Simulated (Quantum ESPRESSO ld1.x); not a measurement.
ld1.x (Quantum ESPRESSO 7.5) input

```
 &input
    zed=85.0,
    iswitch=1,
    rel=1,
    lsd=1,
    dft='PW',
    config='[Hg] 6p3 7s0 5f0 6d0 7p0',
    verbosity='high',
    prefix='ld1',
    max_out_wfc=37,
    file_charge='ld1.rho',
 /
```

It prints:

```
     Program LD1 v.7.5 starts

     --------------------------- All-electron run ----------------------------

     scalar relativistic calculation

     atomic number is 85.00
     dft =PW   lsd =1 sic =0 latt =0  beta=0.20 tr2=1.0E-14
     Exchange-correlation= PW
                           (   1   4   0   0   0   0   0)
     mesh =2131 r(mesh) =  99.22091 a.u. xmin = -8.00 dx = 0.00800
     1 Ry =  13.60569312 eV, c = 137.03599908

     n l     nl                  e(Ry)          e(Ha)          e(eV)
     1 0     1S 1( 1.00)   -7047.806918630   -3523.903459315 -95890.2981250
     2 0     2S 1( 1.00)   -1278.939948381    -639.469974191 -17400.8644604
     2 1     2P 1( 3.00)   -1088.013694972    -544.006847486 -14803.1804474
     3 0     3S 1( 1.00)    -313.087419358    -156.543709679  -4259.7713485
     3 1     3P 1( 3.00)    -258.947300305    -129.473650152  -3523.1575030
     4 0     4S 1( 1.00)     -74.760002905     -37.380001452  -1017.1616574
     4 1     4P 1( 3.00)     -57.031707964     -28.515853982   -775.9559168
     3 2     3D 1( 5.00)    -206.264408777    -103.132204389  -2806.3702480
     5 0     5S 1( 1.00)     -15.135053023      -7.567526511   -205.9228868
     5 1     5P 1( 3.00)     -10.002122491      -5.001061245   -136.0858092
     4 2     4D 1( 5.00)     -37.317099675     -18.658549837   -507.7250064
     6 0     6S 1( 1.00)      -2.813573985      -1.406786992    -38.2806242
     5 2     5D 1( 5.00)      -4.329962819      -2.164981410    -58.9121454
     4 3     4F 1( 7.00)     -15.732938400      -7.866469200   -214.0575318
     6 1     6P 1( 3.00)      -1.772704120      -0.886352060    -24.1188683
     7 0     7S 1( 0.00)      -0.842004930      -0.421002465    -11.4560607
     5 3     5F 1( 0.00)      -0.444504194      -0.222252097     -6.0477877
     6 2     6D 1( 0.00)      -0.786748016      -0.393374008    -10.7042521
     7 1     7P 1( 0.00)      -0.577600201      -0.288800100     -7.8586511
     1 0     1S 2( 1.00)   -7047.801592516   -3523.900796258 -95890.2256595
     2 0     2S 2( 1.00)   -1278.937352286    -639.468676143 -17400.8291387
     2 1     2P 2( 3.00)   -1088.009868619    -544.004934309 -14803.1283872
     3 0     3S 2( 1.00)    -313.084134213    -156.542067107  -4259.7266518
     3 1     3P 2( 3.00)    -258.943703970    -129.471851985  -3523.1085723
     4 0     4S 2( 1.00)     -74.754819660     -37.377409830  -1017.0911358
     4 1     4P 2( 3.00)     -57.026095240     -28.513047620   -775.8795518
     3 2     3D 2( 5.00)    -206.261100555    -103.130550277  -2806.3252374
     5 0     5S 2( 1.00)     -15.120951127      -7.560475563   -205.7310208
     5 1     5P 2( 3.00)      -9.985800503      -4.992900252   -135.8637372
     4 2     4D 2( 5.00)     -37.310936384     -18.655468192   -507.6411506
     6 0     6S 2( 1.00)      -2.685316370      -1.342658185    -36.5355905
     5 2     5D 2( 5.00)      -4.295465234      -2.147732617    -58.4427818
     4 3     4F 2( 7.00)     -15.726259393      -7.863129697   -213.9666593
     6 1     6P 2( 0.00)      -1.628515218      -0.814257609    -22.1570783
     7 0     7S 2( 0.00)      -0.788149412      -0.394074706    -10.7233190
     5 3     5F 2( 0.00)      -0.368002150      -0.184001075     -5.0069243
     6 2     6D 2( 0.00)      -0.692248797      -0.346124398     -9.4185247
     7 1     7P 2( 0.00)      -0.548610440      -0.274305220     -7.4642253

     final scf error:  5.7E-15 reached in  25 iterations

     Etot =  -45709.840753 Ry,  -22854.920377 Ha, -621914.065987 eV
     Total magnetization:    3.00 Bohr mag.

     Ekin =   52243.875079 Ry,   26121.937540 Ha,  710814.131883 eV
     Encl = -114474.382165 Ry,  -57237.191083 Ha,-1557503.314186 eV
     Eh   =   17318.019716 Ry,    8659.009858 Ha,  235623.661759 eV
     Exc  =    -797.353383 Ry,    -398.676692 Ha,  -10848.545443 eV

     normalization and overlap integrals

     s(1S/1S) =  1.000000  <r> =   0.0153  <r2> =    0.0003  r(max) =   0.0093
     s(1S/2S) = -0.044523
     s(1S/3S) = -0.019521
     s(1S/4S) = -0.009785
     s(1S/5S) = -0.004656
     s(1S/6S) = -0.001854
     s(1S/7S) = -0.000852
     s(2S/2S) =  1.000000  <r> =   0.0643  <r2> =    0.0049  r(max) =   0.0542
     s(2S/3S) = -0.012689
     s(2S/4S) = -0.006054
     s(2S/5S) = -0.002849
     s(2S/6S) = -0.001132
     s(2S/7S) = -0.000520
     s(2P/2P) =  1.000000  <r> =   0.0588  <r2> =    0.0042  r(max) =   0.0455
     s(2P/3P) = -0.009770
     s(2P/4P) = -0.004428
     s(2P/5P) = -0.001958
     s(2P/6P) = -0.000694
     s(2P/7P) = -0.000327
     s(3S/3S) =  1.000000  <r> =   0.1660  <r2> =    0.0315  r(max) =   0.1534
     s(3S/4S) = -0.004455
     s(3S/5S) = -0.002019
     s(3S/6S) = -0.000797
     s(3S/7S) = -0.000366
     s(3P/3P) =  1.000000  <r> =   0.1686  <r2> =    0.0330  r(max) =   0.1546
     s(3P/4P) = -0.003705
     s(3P/5P) = -0.001579
     s(3P/6P) = -0.000556
     s(3P/7P) = -0.000262
     s(4S/4S) =  1.000000  <r> =   0.3634  <r2> =    0.1490  r(max) =   0.3442
     s(4S/5S) = -0.001448
     s(4S/6S) = -0.000559
     s(4S/7S) = -0.000256
     s(4P/4P) =  1.000000  <r> =   0.3887  <r2> =    0.1716  r(max) =   0.3640
     s(4P/5P) = -0.001153
     s(4P/6P) = -0.000399
     s(4P/7P) = -0.000187
     s(3D/3D) =  1.000000  <r> =   0.1529  <r2> =    0.0273  r(max) =   0.1256
     s(3D/4D) = -0.002719
     s(3D/5D) = -0.000962
     s(3D/6D) = -0.000276
     s(5S/5S) =  1.000000  <r> =   0.7877  <r2> =    0.6945  r(max) =   0.7359
     s(5S/6S) = -0.000348
     s(5S/7S) = -0.000157
     s(5P/5P) =  1.000000  <r> =   0.8947  <r2> =    0.9010  r(max) =   0.8166
     s(5P/6P) = -0.000239
     s(5P/7P) = -0.000111
     s(4D/4D) =  1.000000  <r> =   0.4066  <r2> =    0.1906  r(max) =   0.3699
     s(4D/5D) = -0.000777
     s(4D/6D) = -0.000220
     s(6S/6S) =  1.000000  <r> =   1.8862  <r2> =    3.9779  r(max) =   1.6910
     s(6S/7S) = -0.000077
     s(5D/5D) =  1.000000  <r> =   1.1220  <r2> =    1.4445  r(max) =   0.9659
     s(5D/6D) = -0.000119
     s(4F/4F) =  1.000000  <r> =   0.4178  <r2> =    0.2072  r(max) =   0.3280
     s(4F/5F) = -0.000137
     s(6P/6P) =  1.000000  <r> =   2.3406  <r2> =    6.1437  r(max) =   2.0655
     s(6P/7P) = -0.000049
     s(7S/7S) =  1.000000  <r> =   4.2205  <r2> =   19.8455  r(max) =   3.9486
     s(5F/5F) =  1.000000  <r> =   3.7292  <r2> =   17.0404  r(max) =   2.9369
     s(6D/6D) =  1.000000  <r> =   3.5275  <r2> =   14.0529  r(max) =   3.0567
     s(7P/7P) =  1.000000  <r> =   5.3045  <r2> =   31.4761  r(max) =   4.9399
     s(1S/1S) =  1.000000  <r> =   0.0153  <r2> =    0.0003  r(max) =   0.0093
     s(1S/2S) = -0.044523
     s(1S/3S) = -0.019521
     s(1S/4S) = -0.009785
     s(1S/5S) = -0.004656
     s(1S/6S) = -0.001887
     s(1S/7S) = -0.000794
     s(2S/2S) =  1.000000  <r> =   0.0643  <r2> =    0.0049  r(max) =   0.0542
     s(2S/3S) = -0.012689
     s(2S/4S) = -0.006054
     s(2S/5S) = -0.002849
     s(2S/6S) = -0.001152
     s(2S/7S) = -0.000485
     s(2P/2P) =  1.000000  <r> =   0.0588  <r2> =    0.0042  r(max) =   0.0455
     s(2P/3P) = -0.009770
     s(2P/4P) = -0.004428
     s(2P/5P) = -0.001960
     s(2P/6P) = -0.000695
     s(2P/7P) = -0.000311
     s(3S/3S) =  1.000000  <r> =   0.1660  <r2> =    0.0315  r(max) =   0.1534
     s(3S/4S) = -0.004455
     s(3S/5S) = -0.002020
     s(3S/6S) = -0.000811
     s(3S/7S) = -0.000341
     s(3P/3P) =  1.000000  <r> =   0.1686  <r2> =    0.0330  r(max) =   0.1546
     s(3P/4P) = -0.003705
     s(3P/5P) = -0.001580
     s(3P/6P) = -0.000557
     s(3P/7P) = -0.000249
     s(4S/4S) =  1.000000  <r> =   0.3634  <r2> =    0.1490  r(max) =   0.3442
     s(4S/5S) = -0.001448
     s(4S/6S) = -0.000569
     s(4S/7S) = -0.000238
     s(4P/4P) =  1.000000  <r> =   0.3887  <r2> =    0.1716  r(max) =   0.3640
     s(4P/5P) = -0.001154
     s(4P/6P) = -0.000399
     s(4P/7P) = -0.000178
     s(3D/3D) =  1.000000  <r> =   0.1529  <r2> =    0.0273  r(max) =   0.1256
     s(3D/4D) = -0.002719
     s(3D/5D) = -0.000968
     s(3D/6D) = -0.000246
     s(5S/5S) =  1.000000  <r> =   0.7876  <r2> =    0.6942  r(max) =   0.7359
     s(5S/6S) = -0.000354
     s(5S/7S) = -0.000146
     s(5P/5P) =  1.000000  <r> =   0.8938  <r2> =    0.8987  r(max) =   0.8166
     s(5P/6P) = -0.000239
     s(5P/7P) = -0.000106
     s(4D/4D) =  1.000000  <r> =   0.4066  <r2> =    0.1906  r(max) =   0.3699
     s(4D/5D) = -0.000781
     s(4D/6D) = -0.000196
     s(6S/6S) =  1.000000  <r> =   1.8723  <r2> =    3.9275  r(max) =   1.6776
     s(6S/7S) = -0.000073
     s(5D/5D) =  1.000000  <r> =   1.1144  <r2> =    1.4224  r(max) =   0.9659
     s(5D/6D) = -0.000107
     s(4F/4F) =  1.000000  <r> =   0.4177  <r2> =    0.2071  r(max) =   0.3280
     s(4F/5F) = -0.000111
     s(6P/6P) =  1.000000  <r> =   2.3582  <r2> =    6.2674  r(max) =   2.0655
     s(6P/7P) = -0.000047
     s(7S/7S) =  1.000000  <r> =   4.3939  <r2> =   21.4713  r(max) =   4.0769
     s(5F/5F) =  1.000000  <r> =   4.5878  <r2> =   25.8534  r(max) =   3.7937
     s(6D/6D) =  1.000000  <r> =   3.7795  <r2> =   16.2047  r(max) =   3.2328
     s(7P/7P) =  1.000000  <r> =   5.5247  <r2> =   34.1055  r(max) =   5.1415

     ------------------------ End of All-electron run ------------------------
```

Run on one thread of a shared host, so times are rough (Intel(R) Xeon(R) Processor @ 2.60GHz): 1.1 s of CPU time, 1.1 s wall, 25 iterations on 2131 mesh points.
